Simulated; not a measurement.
`FC#[C][GeH3]` + `OC(F)(F)F` → `FC(F)(F)[O][GeH3]` + `C#CF` at 600 K and 1 bar (ligand exchange at a Ge–C bond).

Computed with an electronic-structure code on PBE0-D4/def2-TZVP structures; ΔE is electronic, products minus reactants. CCSD(T)/CBS is the MP2 limit (def2-TZVPP, def2-QZVPP) plus CCSD(T) − MP2 in def2-TZVPP, frozen cores. This one scheme is used for every species. For Ge outer-core shells are correlated without core-valence functions, which leaves a few kJ/mol of doubt a bond. Scalar relativity is left out up to krypton. One conformer a species, not always the lowest.

| species | CCSD(T)/CBS energy (Eh) | H − E (kJ/mol) | S (J/(mol·K)) |
| --- | --- | --- | --- |
| `FC#[C][GeH3]` | -2253.70460 | 139.9 | 373.2 |
| `OC(F)(F)F` | -413.21409 | 116.8 | 349.1 |
| `FC(F)(F)[O][GeH3]` | -2490.53861 | 172.9 | 452.4 |
| `C#CF` | -176.38388 | 82.8 | 269.3 |

H − E and S are ideal-gas, rigid-rotor, harmonic terms from PBE0-D4/def2-TZVP, for one conformer and one mirror image of each species. 1 Eh = 2625.50 kJ/mol, R = 8.31446 J/(mol·K).

Q: By hand: ΔE, ΔH, ΔS and ΔG.

A: ΔE = (-2490.53861) + (-176.38388) − (-2253.70460) − (-413.21409) = -0.00380 Eh = -10.0 kJ/mol. Δ(H − E) = 172.9 + 82.8 − 139.9 − 116.8 = -1.0, so ΔH = -11.0 kJ/mol. ΔS = 452.4 + 269.3 − 373.2 − 349.1 = -0.6 J/(mol·K). ΔG = -11.0 − 600 × (-0.6)/1000 = -10.6 kJ/mol.

Q: By hand: the equilibrium constant, and the temperature at which ΔG would vanish if ΔH and ΔS stayed fixed.

A: log₁₀ K = −ΔG/(RT ln 10) = 0.9. ΔG = 0 at ΔH/ΔS = 18333 K, far beyond where these terms or the molecules hold.

The number of gas molecules stays the same, so ΔS is small and ΔH decides. A doubt of 5 kJ/mol in ΔE shifts log₁₀ K by 0.4 here. Other conformers and mirror images would add mixing entropy, several J/(mol·K) or more a flexible species. Modes under 60 cm⁻¹, often nearly free rotors, make the harmonic entropy too high. These are equilibria of isolated gas molecules and say nothing of rates. Largest T1 diagnostic: 0.013 (customary marks: 0.02 for closed shells, 0.045 for open ones).

Wall-clock times of runs on species here (4 to 9 atoms): PBE0-D4/def2-TZVPP single point (4 runs), 1.6 to 6.5 s each on 2 to 4 threads; PBE0-D4/def2-TZVP relaxation (4 runs), 7 to 54 s each on 2 to 4 threads; CCSD(T)/def2-QZVPP single point, 16 s on one NVIDIA H100 GPU, with 2 threads; PBE0-D4/def2-TZVP vibrational analysis (4 runs), 20 s to 3.1 min each on 2 to 4 threads. They ran on various AMD EPYC, Arm Neoverse and Intel Xeon processors (where recorded). Some hosts and some GPUs were shared, so the times are rough. The program was a development build.
